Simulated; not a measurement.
Reactions of C2H7ClSi2, SMILES `Cl[SiH2][SiH]1CC1`.

Calculated with an electronic-structure code (gas phase, PBE0-D4/def2-TZVP geometries, no zero-point term in ΔE). CBS: MP2 limit from def2 TZ/QZ plus the TZ coupled-cluster correction, frozen cores. This one scheme is used for every species. Functionals use def2-TZVPP. For Br outer-core shells are correlated without core-valence functions, which leaves a few kJ/mol of doubt a bond. Scalar relativity is left out up to krypton. Each species was taken in one conformer, which may not be the lowest. Close contacts that the SMILES don't draw, and that count in the energies: H···Si 1.62 Å in `C[Si@H]1[SiH2][C@H]1Cl`.

| reaction | CCSD(T)/CBS(def2) (kJ/mol) |
| --- | --- |
| `Cl[SiH2][SiH]1CC1` → `C=C[SiH2][SiH2]Cl` | ? |
| `Cl[SiH2][SiH]1CC1` → `C[Si@H]1[SiH2][C@H]1Cl` | 154 |
| `Cl[SiH2][SiH]1CC1` → `Cl[SiH]1CC1` + `[SiH2]` | ? |
| `Cl[SiH2][SiH]1CC1` + silicon tetrafluoride → `F[SiH]1CC1` + `F[Si](F)(F)[SiH2]Cl` | 53 |
| `Cl[SiH2][SiH]1CC1` + H₂S → `S[SiH]1CC1` + `[SiH3]Cl` | -47 |
| `Cl[SiH2][SiH]1CC1` + HCl → dichlorosilane + `C1C[SiH2]1` | -87 |
| `Cl[SiH2][SiH]1CC1` + PH₃ → `P[SiH]1CC1` + `[SiH3]Cl` | ? |
| `Cl[SiH2][SiH]1CC1` + `S[Si](Cl)(Cl)Cl` → `Cl[SiH2]S[Si](Cl)(Cl)Cl` + `C1C[SiH2]1` | -57 |
| `Cl[SiH2][SiH]1CC1` + HBr → `Br[SiH]1CC1` + `[SiH3]Cl` | -82 |
| `Cl[SiH2][SiH]1CC1` + `CC(N)=O` → `CC(=O)N[SiH2]Cl` + `C1C[SiH2]1` | -56 |

Question: Fill in the missing values. (Estimate.)

Answer: The calculation gave: `Cl[SiH2][SiH]1CC1` → `C=C[SiH2][SiH2]Cl`: -25.0 kJ/mol; `Cl[SiH2][SiH]1CC1` → `Cl[SiH]1CC1` + `[SiH2]`: +247.2 kJ/mol; `Cl[SiH2][SiH]1CC1` + PH₃ → `P[SiH]1CC1` + `[SiH3]Cl`: -16.2 kJ/mol.

Largest T1 diagnostic: 0.014, for `CC(N)=O`.

Wall times of runs on species here (2 to 12 atoms): PBE0-D4/def2-TZVPP single point (22 runs), 0.2 to 4.9 s each on 2 to 4 threads, plus one NVIDIA H100 GPU for 2 of the runs; PBE0-D4/def2-TZVP vibrational analysis (17 runs), 0.9 s to 3.8 min each on 2 to 4 threads. They ran on various AMD EPYC, Arm Neoverse and Intel Xeon processors (where recorded). Some hosts and some GPUs were shared with other jobs. The program was a development build.
